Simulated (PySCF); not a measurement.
Property card for `BC#CC#CC`

Compound: C5H5B.
Cartesian coordinates in Å at the PBE0-D3(BJ)/def2-SVP level; atoms count from 1:
```
atom  x, y, z in Å
B1    -2.7959    0.5991    2.4961
C2    -1.6598    0.3588    1.5503
C3    -0.7268    0.1579    0.7706
C4     0.3049   -0.0620   -0.0909
C5     1.2298   -0.2583   -0.8634
C6     2.3227   -0.4943   -1.7812
H7    -2.9798    1.7007    2.9570
H8    -3.5307   -0.3106    2.7994
H9     2.8503   -1.4289   -1.5330
H10    1.9443   -0.5879   -2.8117
H11    3.0518    0.3309   -1.7604
```

Some functional groups and rings: alkyne and three-coordinate boron.

From PBE0-D3(BJ)/def2-SVP geometry optimisation, gas phase (PySCF):

| Quantity | Value |
| --- | --- |
| Rotational constants A, B, C | 93.501, 1.156, 1.150 GHz |

B3LYP/def2-SVPD ground state, ΔSCF and vertical TDDFT (core frozen in the response) (PySCF):

| Item | Value |
| --- | --- |
| Dipole moment | 3.17 D |
| HOMO energy | -6.84 eV |
| LUMO energy | -2.72 eV |
| HOMO–LUMO gap | 4.12 eV |
| Lowest singlet excitation | 2.86 eV (433 nm, f = 0.000) |
| Strongest line among the 10 lowest singlet transitions | S6 at 6.06 eV (205 nm, f = 1.154) |
| Lowest triplet excitation (Tamm–Dancoff) | 2.64 eV |
| Static isotropic polarisability | 93.2 au |
| Vertical ionisation energy | 8.92 eV |
| Vertical electron affinity | 0.83 eV |
| Electronic spatial extent ⟨r²⟩ about the centre of nuclear charge | 982 bohr² |

From KT3/pcSseg-2 ground state and GIAO shieldings, non-relativistic (PySCF):

| Property | Result |
| --- | --- |
| 13C chemical shifts (computed TMS as zero) by class | 132.3 (C3), 106.9 (C5), 90.3 (C2), 67.0 (C4), 8.4 (C6) ppm |
| 1H chemical shifts (computed TMS as zero) by class | 6.25 (H7/H8), 2.43 (H9/H10/H11) ppm |
| Isotropic shieldings of nuclei other than C and H, by class | 40 (B1) ppm |

From B3LYP/pcJ-1 indirect spin-spin coupling, non-relativistic, gas phase; spin–dipole term left out for some pairs (PySCF):

| Quantity | Value |
| --- | --- |
| Largest of the computed one-bond spin–spin couplings (means over like bonds) | 13C–13C +214.3 (C4–C5), 13C–13C +171.8 (C2–C3), 13C–13C +170.4 (C3–C4), 11B–1H +147.2 (B1–H7 and 1 like it), 13C–1H +140.0 (C6–H9 and 2 like it), 13C–11B +100.1 (C2–B1), 13C–13C +77.5 (C5–C6) Hz |

Monoisotopic mass (most abundant isotopes): 76.0484 u.

The ΔSCF ionisation energy exceeds −ε(HOMO) by 2.08 eV with B3LYP. −ε(LUMO) is 2.72 eV against a ΔSCF electron affinity of 0.83 eV. In atomic units the dipole is 1.25 e·bohr (1 au = 2.5417 D). With B = h/(8π²I), that is 505.379 GHz u Å² over I, the principal moments of inertia are 5.4, 437.1 and 439.3 u Å² (most abundant isotopes); the inertial defect Ic − Ia − Ib is -3.2 u Å² (zero for a rigid planar frame, negative otherwise). 1 of the 10 computed singlets lies in the visible range (750 to 380 nm, 1.65 to 3.26 eV), with an oscillator strength of 0.000. The largest Löwdin shares of the HOMO are 0.22 on C2, 0.22 on C5, 0.21 on C3 and 0.16 on C4. From the two ΔSCF values, the fundamental gap I − A is 8.09 eV and the Mulliken electronegativity (I + A)/2 is 4.88 eV. The polarisability is 13.81 Å³ as a volume (1 au = 0.148185 Å³), or 2.33 au for each of the 40 electrons.

For the spin–spin coupling job (B3LYP/pcJ-1), on Arm Neoverse V2, one thread, no GPU (shared host), this took 25 s and 0.97 GiB of memory at its peak.
